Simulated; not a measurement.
The same path of C2H3NOTe (8 atoms, charge 0, multiplicity 1) was run twice with different band settings. Lost on the way: C4–H8. Made: O3–H8.

Computed with UKS PBE-D4/def2-SVP.

Relaxed end points:

```xyz
8
Properties=species:S:1:pos:R:3
N -0.554 1.454 1.439
C -0.261 0.668 0.503
O 0.318 -0.547 0.694
C 0.489 -1.136 -0.598
Te -0.376 0.544 -1.720
H -0.985 2.333 1.136
H 1.561 -1.304 -0.820
H -0.099 -2.070 -0.690
```

```xyz
8
Properties=species:S:1:pos:R:3
N -0.754 1.076 1.339
C -0.202 0.609 0.308
O 0.351 -0.717 0.398
C 0.394 -1.291 -1.234
Te 0.176 0.929 -1.760
H -1.160 2.010 1.199
H 1.519 -1.389 -1.265
H -0.232 -1.284 0.958
```

Common settings: movable images 9; climbing image yes; spring 5.0 eV/Å²; optimiser quadratic models (default); start path through a guess of the saddle point; end points relaxed.

| run | force threshold | iteration limit |
| --- | --- | --- |
| 1 | 0.05 eV/Å | 43 |
| 2 | 0.2 eV/Å | 60 |

Task: What does each run give, and how far can it be trusted?

Result: Run 1: converged after 11 iterations, highest image 3.753 eV above the first end. Neighbouring images differ by up to 1.3 eV, so the band resolves the path poorly. A vibrational analysis at the climbing image gives one clearly imaginary mode, 857i cm⁻¹: a first-order saddle point.
Run 2: converged after 9 iterations, highest image 3.758 eV above the first end. The threshold of 0.2 eV/Å is loose, so the images may lie well off the minimum-energy path. Neighbouring images differ by up to 1.2 eV, so the band resolves the path poorly. The order of the stationary point at the top wasn't checked.
The orbitals stay closed-shell, which can raise the energy where a bond breaks towards radicals; this wasn't checked here.

Wall-clock times: PBE-D4/def2-SVP relaxation (2 runs, 8 atoms), 27 to 50 s each; PBE-D4/def2-SVP vibrational analysis, 79 s; PBE-D4/def2-SVP path search (2 runs, 8 atoms), 4.6 to 5.4 min each. They ran on 2 threads of Arm Neoverse V1. Launch command: `dft run input.yaml --threads 2 --pin off --max-ram 3072MiB --backend cpu --events-out ev --progress --plain --runs-dir out`. Each time covers all that its run computed. The hosts were shared, so the times are rough. The program was a development build.
